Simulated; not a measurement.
Task: Coulomb parameter of the 4d shell of the molybdenum ion Mo2+ in the model configuration [Kr] 4d2.5 5s1.5, as a second difference U = [E(n + 0.25) + E(n - 0.25) - 2 E(n)] / (0.25)^2 with all orbitals relaxed. "Bare": the charge of the atom changes with n. "Screened": the 5s shell takes up the change at fixed total charge, which measures U(4d,4d) + U(5s,5s) - 2 U(4d,5s). Method: scalar-relativistic Kohn-Sham, LDA (Slater exchange, Perdew-Wang correlation), spin-unpolarised, spherical densities, point nucleus; computed with a radial shooting solver on a logarithmic mesh with Libxc functionals. Estimate both.

Result: U(bare) = 12.031 eV, U(screened by 5s) = 1.632 eV, against the Slater integral F0(4d,4d) = 15.112 eV with frozen orbitals.

Timing: 5 timed runs behind this took 0.09 to 0.11 s of wall time each (median 0.1 s), on one thread (processor not recorded).
